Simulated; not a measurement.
The numbers below are computed, except where a source is named.
Rf4+, 100 electrons, occupied as [Hg] 5f14 6p5.5 7p0.5 (fractional occupations, a model configuration).

Level of theory: Dirac Kohn-Sham, BLYP, spin-unpolarised, spherical densities, point nucleus; open shells fill j = l - 1/2 first (a radial shooting solver on a logarithmic mesh with Libxc functionals).

Energy parts (eV):
total: -1055178.14
kinetic: 1416186.95
electron-nucleus: -2835809.68
Hartree: 380968.32
exchange-correlation: -16523.73

Orbitals (lengths in bohr, moments of r in powers of bohr; r(90%) holds 90 % of the orbital's charge):
| orbital | occ. | eigenvalue (eV) | <r^2> | r(90%) | <r> | small-component weight |
|---|---|---|---|---|---|---|
| 1s1/2 | 2 | -157839.0 | 0.0001798 | 0.0211 | 0.01119 | 1.72e-01 |
| 2s1/2 | 2 | -30998.54 | 0.002595 | 0.0738 | 0.04608 | 4.17e-02 |
| 2p1/2 | 2 | -29976.27 | 0.001733 | 0.0632 | 0.03659 | 4.18e-02 |
| 2p3/2 | 4 | -22764.10 | 0.002888 | 0.0792 | 0.04863 | 3.32e-02 |
| 3s1/2 | 2 | -8147.243 | 0.01696 | 0.180 | 0.1211 | 1.45e-02 |
| 3p1/2 | 2 | -7688.856 | 0.01505 | 0.172 | 0.1129 | 1.45e-02 |
| 3p3/2 | 4 | -5974.125 | 0.02106 | 0.202 | 0.1344 | 1.19e-02 |
| 3d3/2 | 4 | -5297.256 | 0.01555 | 0.179 | 0.1151 | 1.18e-02 |
| 3d5/2 | 6 | -4979.804 | 0.01710 | 0.187 | 0.1211 | 1.12e-02 |
| 4s1/2 | 2 | -2249.599 | 0.07693 | 0.374 | 0.2607 | 5.51e-03 |
| 4p1/2 | 2 | -2037.181 | 0.07566 | 0.374 | 0.2574 | 5.40e-03 |
| 4p3/2 | 4 | -1563.541 | 0.1007 | 0.429 | 0.2977 | 4.42e-03 |
| 4d3/2 | 4 | -1242.086 | 0.09714 | 0.429 | 0.2904 | 4.20e-03 |
| 4d5/2 | 6 | -1160.434 | 0.1046 | 0.444 | 0.3016 | 3.98e-03 |
| 4f5/2 | 6 | -736.8854 | 0.09260 | 0.433 | 0.2827 | 3.63e-03 |
| 4f7/2 | 8 | -713.6858 | 0.09596 | 0.440 | 0.2880 | 3.54e-03 |
| 5s1/2 | 2 | -564.3211 | 0.3083 | 0.740 | 0.5248 | 1.98e-03 |
| 5p1/2 | 2 | -475.0466 | 0.3264 | 0.765 | 0.5388 | 1.86e-03 |
| 5p3/2 | 4 | -347.9966 | 0.4351 | 0.884 | 0.6224 | 1.47e-03 |
| 5d3/2 | 4 | -220.8932 | 0.5147 | 0.976 | 0.6732 | 1.24e-03 |
| 5d5/2 | 6 | -202.4148 | 0.5577 | 1.02 | 0.7008 | 1.16e-03 |
| 5f5/2 | 6 | -60.0172 | 1.001 | 1.43 | 0.9166 | 7.00e-04 |
| 5f7/2 | 8 | -56.9894 | 1.062 | 1.48 | 0.9429 | 6.66e-04 |
| 6s1/2 | 2 | -118.3183 | 1.436 | 1.61 | 1.134 | 5.01e-04 |
| 6p1/2 | 2 | -90.4206 | 1.731 | 1.78 | 1.243 | 4.13e-04 |
| 6p3/2 | 3.5 | -68.9264 | 2.467 | 2.13 | 1.485 | 2.88e-04 |
| 7p1/2 | 0.5 | -30.5964 | 9.328 | 4.08 | 2.901 | 8.57e-05 |
| 7p3/2 | 0 | -26.5290 | 12.09 | 4.63 | 3.302 | 7.06e-05 |

The highest occupied level is 7p1/2 at -30.596 eV. The density falls to 0.001 e/bohr^3 at r = 3.59 bohr. Summed over all electrons, <r^2> = 45.93 bohr^2, which gives a Langevin (diamagnetic) susceptibility term of -36.4 x 10^-6 cm^3/mol.

Time and hardware: the calculation behind this took 0.31 s (wall time) on one thread of Arm Neoverse N1. The host was shared with other jobs, which can slow a run.
